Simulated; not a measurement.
Reactions of CH₄AlFO₂, SMILES `[OH][AlH][O]CF`.

Computed with an electronic-structure code on PBE0-D4/def2-TZVP structures; ΔE is electronic, products minus reactants. CCSD(T)/CBS adds triple-zeta CCSD(T) − MP2 to the extrapolated MP2 energy (def2 sets, frozen cores). This one scheme is used for every species, atoms too. DFT in def2-TZVPP. Open shells (•) are unrestricted, without spin–orbit coupling. Spin–orbit coupling would lower the free atoms: a little for Al, C, F, O. Bonds to Se are less sure, by a few kJ/mol each and by 10 to 20 or more in all where they break to atoms, as the def2 sets lack core-valence functions. Scalar relativity is left out up to krypton. One conformer a species, not always the lowest.

```tsv
reaction	CCSD(T)/CBS(def2) (eV)
`[OH][AlH][O]CF` + `N=CCF` → `N=C(CF)CF` + `[OH][AlH][OH]`	-0.30
`[OH][AlH][O]CF` + `C[SeH]` → `C[Se][AlH][OH]` + `OCF`	?
`[OH][AlH][O]CF` → `[CH]F` + `[OH][AlH][OH]`	3.69
`[OH][AlH][O]CF` → `C[O][Al]([OH])[F]`	-2.26
`[OH][AlH][O]CF` → Al• + C• + F• + 4 H• + 2 O•	?
`[OH][AlH][O]CF` + H₂S → `[OH][AlH][SH]` + `OCF`	0.29
`[OH][AlH][O]CF` + `C=CCC#N` → `N#[C][AlH][OH]` + `C=CCOCF`	1.44
`[OH][AlH][O]CF` + CH₃SH → `C[S][AlH][OH]` + `OCF`	0.34
`[OH][AlH][O]CF` + H₂ → `[OH][AlH2]` + `OCF`	1.32
`[OH][AlH][O]CF` + `N[SiH3]` → `[OH][AlH][NH][SiH3]` + `OCF`	?
```

Question: Fill in the missing values. (Estimate.)

Answer: The calculation gave: `[OH][AlH][O]CF` + `C[SeH]` → `C[Se][AlH][OH]` + `OCF`: +0.25 eV; `[OH][AlH][O]CF` → Al• + C• + F• + 4 H• + 2 O•: +35.53 eV; `[OH][AlH][O]CF` + `N[SiH3]` → `[OH][AlH][NH][SiH3]` + `OCF`: +0.40 eV.

Largest T1 diagnostic: 0.018, for Al•.

Wall times of runs on species here (2 to 13 atoms): PBE0-D4/def2-TZVPP single point (20 runs), 0.05 to 4.7 s each; PBE0-D4/def2-TZVP vibrational analysis (16 runs), 0.15 s to 4 min each. They ran on 2 to 4 threads of various Arm Neoverse and Intel Xeon processors (where recorded). Some hosts were shared with other jobs. The program was a development build.
